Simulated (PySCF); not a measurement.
# Electron correlation in Ba⁺ (barium, charge +1)

[Xe] 5d1, 2D determinant (an excited configuration). Computed with PySCF 2.14 in aug-cc-pwCVTZ-X2C, with the spin-free X2C one-electron Hamiltonian (Gaussian nucleus). Frozen: [Kr] 4d10; 9 electrons correlated.

| level | correlation energy (mhartree) |
| --- | --- |
| CCSD | -166.23 |
| (T) | -4.17 |
| CCSD(T) | -170.40 |

Diagnostics: T1 = 0.0054, D1 = 0.0126, largest double amplitude 0.014.

Spin-orbit coupling, absent here, splits the open shell strongly.

Cost of the coupled-cluster step: of the order of 30 core-seconds, for 9 correlated electrons.
